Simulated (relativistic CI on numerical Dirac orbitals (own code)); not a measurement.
## Electric-dipole lines of Mc¹⁰⁺

Calculated at this level of theory: Dirac-Coulomb-Breit CI, separate exchange-only KLI orbitals for each configuration, a model potential for QED, unscaled Slater integrals (own radial code, finite nucleus).

Configuration list (outside the closed core [Xe] 4f14 5d10 5f14): 6s2 6p6 6d5, 6s2 6p6 6d4 7s, 6s2 6p6 6d4 6f, 6s2 6p6 6d4 7p, 6s2 6p6 6d3 7s 7p, 6s2 6p5 6d6, 6s2 6p6 6d3 6f 7s, 6s2 6p6 6d4 8s, 6s 6p6 6d6, 6s2 6p6 6d3 7s2, 6s2 6p6 6d2 6f 7s2, 6s2 6p6 6d2 7s2 7p, 6s2 6p6 6d2 7s2 8s, 6p6 6d7, 6p5 6d8. Double excitations out of closed p, d and f shells are left out; levels of such configurations are missing from the list, as are those of other unlisted configurations, and high levels can miss mixing partners.

```tsv
λ vac (nm)	Lower	Upper	A (s⁻¹)	log gf	S velocity/length
22.059	6s2 6p6 6d5 4P_5/2 [1]	6s2 6p6 6d4 6f 4G°_7/2 [192]	1.30e+10	-0.12	0.65
25.220	6s2 6p6 6d5 4G_7/2 [3]	6s2 6p6 6d4 7p 4F°_5/2 [184]	1.78e+10	0.01	0.79
25.253	6s2 6p6 6d5 6S_5/2 [2]	6s2 6p6 6d4 7p 4F°_3/2 [164]	2.94e+10	0.05	0.79
25.372	6s2 6p6 6d5 4G_11/2 [5]	6s2 6p6 6d4 7p 2G°_9/2 [187]	4.11e+10	0.60	0.79
25.546	6s2 6p6 6d5 4P_5/2 [1]	6s2 6p6 6d4 7p 2D°_3/2 [139]	2.98e+10	0.07	0.79
25.599	6s2 6p6 6d5 4G_9/2 [6]	6s2 6p6 6d4 7p 2F°_7/2 [188]	2.74e+10	0.33	0.79
25.600	6s2 6p6 6d5 4G_11/2 [5]	6s2 6p6 6d4 7p 4G°_11/2 [182]	9.17e+09	0.03	0.77
31.506	6s2 6p6 6d5 4G_7/2 [3]	6s2 6p6 6d4 7p 2F°_7/2 [127]	6.68e+09	-0.10	0.56
31.591	6s2 6p6 6d5 6S_5/2 [2]	6s2 6p6 6d4 7p 4G°_5/2 [116]	1.20e+10	0.03	0.55
31.775	6s2 6p6 6d5 6S_5/2 [2]	6s2 6p6 6d4 7p 4H°_7/2 [114]	7.56e+09	-0.04	0.56
31.782	6s2 6p6 6d5 4P_5/2 [1]	6s2 6p6 6d4 7p 4D°_5/2 [100]	1.63e+10	0.17	0.56
32.074	6s2 6p6 6d5 4P_5/2 [1]	6s2 6p6 6d4 7p 2F°_7/2 [97]	1.30e+10	0.20	0.56
32.094	6s2 6p6 6d5 2I_13/2 [18]	6s2 6p6 6d4 7p 2H°_11/2 [154]	1.29e+10	0.38	0.55
32.105	6s2 6p6 6d5 4G_7/2 [3]	6s2 6p6 6d4 7p 2G°_9/2 [124]	5.19e+09	-0.10	0.55
32.180	6s2 6p6 6d5 4G_11/2 [5]	6s2 6p6 6d4 7p 2H°_11/2 [125]	1.54e+10	0.46	0.55
32.617	6s2 6p6 6d5 4G_9/2 [6]	6s2 6p6 6d4 7p 2H°_11/2 [125]	5.18e+09	0.00	0.55
32.804	6s2 6p6 6d5 2I_13/2 [18]	6s2 6p6 6d4 7p 2K°_13/2 [151]	7.90e+09	0.25	0.57
32.861	6s2 6p6 6d5 4P_5/2 [1]	6s2 6p6 6d4 7p 4P°_3/2 [93]	9.95e+09	-0.19	0.57
36.953	6s2 6p6 6d4 7s 6D_7/2 [39]	6s2 6p6 6d4 7p 4F°_9/2 [190]	1.58e+10	0.51	0.73
37.877	6s2 6p6 6d4 7s 4F_9/2 [40]	6s2 6p6 6d4 7p 4G°_11/2 [182]	2.01e+10	0.72	0.74
```

Terms are leading LS components. Brackets give the number of a level in order of energy, since labels repeat. The list gives strong lines, with weight on those to low levels, among the lowest 200 of 1774 levels, so that lines to higher ones, which can be the strongest, are missing. Levels whose partners in the same complex of configurations lie outside the list can be far off, and so can their lines. Rates are taken at the computed energies, electric ones in the length gauge. A velocity-to-length ratio far from 1 marks an uncertain rate.

At this charge energies of transitions that change n are usually good to better than 1 %, and those within a shell (Δn = 0) to a few per cent. Terms inside the open d or f shell come out 10 to 20 % too wide with unscaled integrals. Levels and lines within the n = 5 or 6 shells can be off by up to 10 % or somewhat more, and those that change n by about 2 %, since core polarisation is missing.

LS names give the leading component of a level, which can be under half, so a name can repeat, a term be missing and a line seem to break the LS rules.

The calculation behind this took 3.8 s of wall time on one thread of Arm Neoverse N1. The host was shared, so the time is rough.
